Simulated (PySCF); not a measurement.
C$_{2}$H$_{3}$, charge +1, singlet, geometry from GFN2-xTB (a state made from the parent by changing its charge), with bond 4-2 at 1.6 times its length; R2SCAN/def2-SVP (PySCF).

The PySCF input:
```python
from pyscf import gto, scf, dft

mol = gto.M(
    atom='''
C     0.67175105   -0.09177650    0.01549365
C    -0.55011152    0.07515777   -0.01268809
H     1.73358218   -0.23684682    0.03998434
H    -1.45373549    1.58525790   -0.08011974
H    -1.34854289   -0.68241113   -0.00198485
''',
    basis='def2-svp',
    charge=1,
    verbose=4,
)

mf = dft.RKS(mol)
mf.xc = 'r2scan'
mf.init_guess = 'mod_huckel'
mf.kernel()
```

Problem. What does PySCF print? Leave out banner, timings and long lists.

Solution. 
```
PySCF version 2.14.0

[INPUT] verbose = 4
[INPUT] num. atoms = 5
[INPUT] num. electrons = 14
[INPUT] charge = 1
[INPUT] spin (= nelec alpha-beta = 2S) = 0
[INPUT] symmetry False subgroup None
[INPUT] Mole.unit = angstrom
[INPUT] Symbol           X                Y                Z      unit          X                Y                Z       unit  Magmom
[INPUT]  1 C      0.671751050000  -0.091776500000   0.015493650000 AA    1.269425508389  -0.173432449671   0.029278755170 Bohr   0.0
[INPUT]  2 C     -0.550111520000   0.075157770000  -0.012688090000 AA   -1.039560110768   0.142027601433  -0.023977015144 Bohr   0.0
[INPUT]  3 H      1.733582180000  -0.236846820000   0.039984340000 AA    3.275995534626  -0.447575623274   0.075559451871 Bohr   0.0
[INPUT]  4 H     -1.453735490000   1.585257900000  -0.080119740000 AA   -2.747161933660   2.995703267803  -0.151404365771 Bohr   0.0
[INPUT]  5 H     -1.348542890000  -0.682411130000  -0.001984850000 AA   -2.548376729329  -1.289570140055  -0.003750822898 Bohr   0.0

nuclear repulsion = 27.6975883207239
number of shells = 21
number of NR pGTOs = 69
number of NR cGTOs = 43
basis = def2-svp
ecp = {}

******** <class 'pyscf.dft.rks.RKS'> ********
method = RKS
initial guess = mod_huckel
damping factor = 0
level_shift factor = 0
DIIS = <class 'pyscf.scf.diis.CDIIS'>
diis_start_cycle = 1
diis_space = 8
diis_damp = 0
SCF conv_tol = 1e-09
SCF conv_tol_grad = None
SCF max_cycles = 50
direct_scf = True
direct_scf_tol = 1e-13
XC library pyscf.dft.libxc version 7.1.2
    S. Lehtola, C. Steigemann, M. J. T. Oliveira, and M. A. L. Marques,  SoftwareX 7, 1–5 (2018)
XC functionals = r2scan
    J. W. Furness, A. D. Kaplan, J. Ning, J. P. Perdew, and J. Sun,  J. Phys. Chem. Lett. 11, 8208–8215 (2020)
    J. W. Furness, A. D. Kaplan, J. Ning, J. P. Perdew, and J. Sun,  J. Phys. Chem. Lett. 11, 9248–9248 (2020)
    J. W. Furness, A. D. Kaplan, J. Ning, J. P. Perdew, and J. Sun,  J. Phys. Chem. Lett. 11, 8208–8215 (2020)
    J. W. Furness, A. D. Kaplan, J. Ning, J. P. Perdew, and J. Sun,  J. Phys. Chem. Lett. 11, 9248–9248 (2020)
radial grids:
    Treutler-Ahlrichs [JCP 102, 346 (1995); DOI:10.1063/1.469408] (M4) radial grids

becke partition: Becke, JCP 88, 2547 (1988); DOI:10.1063/1.454033
pruning grids: <function nwchem_prune>
grids dens level: 3
symmetrized grids: False
atomic radii adjust function: <function treutler_atomic_radii_adjust>
small_rho_cutoff = 0
Set gradient conv threshold to 3.16228e-05
Initial guess from on-the-fly Huckel, doi:10.1021/acs.jctc.8b01089,
employing the updated GWH rule from doi:10.1021/ja00480a005.
Spherically averaged atomic HF for {'H', 'C'}

******** <class 'pyscf.scf.atom_hf.AtomSphAverageRHF'> ********
method = AtomSphAverageRHF
initial guess = minao
damping factor = 0
level_shift factor = 0
DIIS = <class 'pyscf.scf.diis.CDIIS'>
diis_start_cycle = 1
diis_space = 8
diis_damp = 0
SCF conv_tol = 1e-09
SCF conv_tol_grad = None
SCF max_cycles = 50
direct_scf = True
direct_scf_tol = 1e-13
atom = C
Set gradient conv threshold to 3.16228e-05
Initial guess from minao.
init E= -37.2333149440104
cycle= 1 E= -37.2800860473189  delta_E= -0.0468  |g|=    0  |ddm|= 0.442
cycle= 2 E= -37.2840519877499  delta_E= -0.00397  |g|=    0  |ddm|= 0.177
cycle= 3 E= -37.2844600537634  delta_E= -0.000408  |g|=    0  |ddm|= 0.0341
cycle= 4 E= -37.2844632102069  delta_E= -3.16e-06  |g|=    0  |ddm|= 0.00702
cycle= 5 E= -37.2844632104837  delta_E= -2.77e-10  |g|=    0  |ddm|= 4.49e-05
Extra cycle  E= -37.284463210485  delta_E= -1.39e-12  |g|=    0  |ddm|= 4.1e-06
Atomic HF for atom  C  converged. SCF energy = -37.284463210485

******** 1 electron system ********
Atomic HF for atom  H  converged. SCF energy = -0.499278405714347

  HOMO = -0.130748243931962  LUMO = -0.0951642182597394  gap/eV = 0.96829
tot grids = 57664
init E= -75.8539792393499
  HOMO = -1.12110185280824  LUMO = -0.852165085611174  gap/eV = 7.31814
cycle= 1 E= -76.0965911165679  delta_E= -0.243  |g|= 1.88  |ddm|= 3.14
  HOMO = -0.253476780405658  LUMO = -0.220094846890727  gap/eV = 0.90837
cycle= 2 E= -74.5716801678384  delta_E= 1.52  |g|= 2.44  |ddm|= 5.28
  HOMO = -0.552065369625228  LUMO = -0.378879763807499  gap/eV = 4.71262
cycle= 3 E= -77.2672407698039  delta_E= -2.7  |g|= 0.444  |ddm|= 4.73
  HOMO = -0.560357203103584  LUMO = -0.462697511452186  gap/eV = 2.65746
cycle= 4 E= -77.2893129715137  delta_E= -0.0221  |g|= 0.494  |ddm|= 1.11
  HOMO = -0.543729567948247  LUMO = -0.447196348371137  gap/eV = 2.62680
cycle= 5 E= -77.3715690703682  delta_E= -0.0823  |g|= 0.147  |ddm|= 0.488
  HOMO = -0.562096117775819  LUMO = -0.446315790274614  gap/eV = 3.15054
cycle= 6 E= -77.3801245095483  delta_E= -0.00856  |g|= 0.041  |ddm|= 0.176
  HOMO = -0.561598748593206  LUMO = -0.450116450652844  gap/eV = 3.03359
cycle= 7 E= -77.3806551956247  delta_E= -0.000531  |g|= 0.0106  |ddm|= 0.0453
  HOMO = -0.563158419503764  LUMO = -0.45074797318051  gap/eV = 3.05884
cycle= 8 E= -77.3807082114678  delta_E= -5.3e-05  |g|= 0.00134  |ddm|= 0.0111
  HOMO = -0.563272827639044  LUMO = -0.450822556746489  gap/eV = 3.05993
cycle= 9 E= -77.3807089014475  delta_E= -6.9e-07  |g|= 0.000184  |ddm|= 0.00181
  HOMO = -0.56325946122839  LUMO = -0.450820964457144  gap/eV = 3.05961
cycle= 10 E= -77.3807089126768  delta_E= -1.12e-08  |g|= 3.7e-05  |ddm|= 0.000206
  HOMO = -0.563258166832119  LUMO = -0.450821582467755  gap/eV = 3.05956
cycle= 11 E= -77.3807089131436  delta_E= -4.67e-10  |g|= 8.31e-06  |ddm|= 3.36e-05
  HOMO = -0.563254990259163  LUMO = -0.450821065324394  gap/eV = 3.05948
Extra cycle  E= -77.3807089129943  delta_E= 1.49e-10  |g|= 2.07e-05  |ddm|= 3.04e-05
converged SCF energy = -77.3807089129943
```
